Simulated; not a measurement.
A nudged elastic band was laid between two geometries of C₂H₅B₂N (10 atoms, charge 0, multiplicity 1).

Level of theory: RKS B3LYP-D4/6-31G*.

```yaml
movable_images: 7
climbing_image: yes
spring: 5.0 eV/Å²
optimiser: quadratic models (default)
start_path: IDPP
force_threshold: 0.05 eV/Å
iteration_limit: 33
end_points: relaxed
```

Image 0:

```xyz
10
Properties=species:S:1:pos:R:3
B 0.425 1.708 -0.144
C -0.115 0.320 0.288
N 0.127 -0.189 1.489
B 0.212 -1.395 0.679
C -0.687 -0.841 -0.518
H 0.014 2.695 0.381
H 1.261 1.773 -0.995
H 1.045 -2.246 0.744
H -1.761 -0.919 -0.344
H -0.438 -0.957 -1.577
```

Image 8:

```xyz
10
Properties=species:S:1:pos:R:3
B 0.421 1.708 -0.145
C -0.113 0.319 0.289
N 0.126 -0.190 1.491
B 0.213 -1.396 0.682
C -0.681 -0.841 -0.519
H 1.261 1.777 -0.992
H -0.004 2.695 0.371
H 1.045 -2.247 0.751
H -1.756 -0.919 -0.348
H -0.429 -0.957 -1.577
```

(1) What changes between the two ends?

(2) Give the energies along the band, and the barrier.

(3) What is the geometry of the highest image?

(4) What are the harmonic wavenumbers there?

Results:

(1) No bond is made or broken. The dihedral H7–B1–C2–N3 goes from 112 to -68°. The two ends are copies of one structure, up to a mirror image or an exchange of like atoms.

(2) The run converged. The highest image is number 4 of 0 to 8, 0.246 eV above the ends, which have the same energy within 2 meV. A vibrational analysis at the climbing image gives one clearly imaginary mode, 256i cm⁻¹: a first-order saddle point.

```tsv
image	path coordinate (Å)	energy (eV)	dihedral H7–B1–C2–N3 (°)
0	0.00	0.000	112
1	0.52	0.038	134
2	1.05	0.127	158
3	1.57	0.213	-179
4	2.09	0.246	-155
5	2.64	0.205	-132
6	3.19	0.112	-110
7	3.74	0.028	-89
8	4.29	0.000	-68
```

(3) 
```xyz
10
Properties=species:S:1:pos:R:3:forces:R:3
B 0.279 1.776 -0.193 0.00 -0.03 0.01
C -0.142 0.309 0.221 -0.01 0.02 -0.01
N -0.280 -0.106 1.476 0.01 -0.02 0.02
B 0.091 -1.370 0.845 -0.02 0.02 0.01
C -0.377 -0.949 -0.612 0.01 -0.01 -0.01
H 0.900 2.448 0.570 0.00 0.01 0.00
H -0.035 2.198 -1.263 -0.01 0.01 -0.01
H 0.888 -2.146 1.277 0.00 0.00 -0.01
H -1.444 -1.090 -0.795 0.00 0.00 0.00
H 0.204 -1.122 -1.522 0.00 0.00 0.00
```

(4) 256i, 205, 287, 480, 590, 647, 831, 854, 898, 926, 962, 1002, 1035, 1094, 1141, 1214, 1277, 1454, 1506, 2646, 2683, 2741, 3094, 3151 cm⁻¹.

Run time: 6.5 min on 1 thread of AMD EPYC (Zen 3), on a shared host, peak memory 0.18 GiB.
